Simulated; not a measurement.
**Question.** Name a neutral molecule of B, C, Cl, Si and H with size of the dipole moment (B3LYP/def2-TZVPP) between 2.00 and 2.30 D and size of the dipole moment (PBE/def2-TZVPP) between 1.60 and 1.90 D (PBE0-D4/def2-TZVP geometry).

**Answer.** `ClC1B[SiH2][SiH2]1` (2.04 D, 1.88 D); `B[SiH](C)Cl` (2.02 D, 1.87 D). Other molecules can fit too; these were computed, each in one conformer that needn't be the lowest.

B3LYP here is the variant with VWN-RPA as its local correlation; programs differ in this.

Wall times of runs on species here: PBE0-D4/def2-TZVP vibrational analysis (2 runs), 2.7 to 3.8 min each. They ran on 2 to 4 threads of Arm Neoverse V2 (where recorded). Some shared hosts; development build.
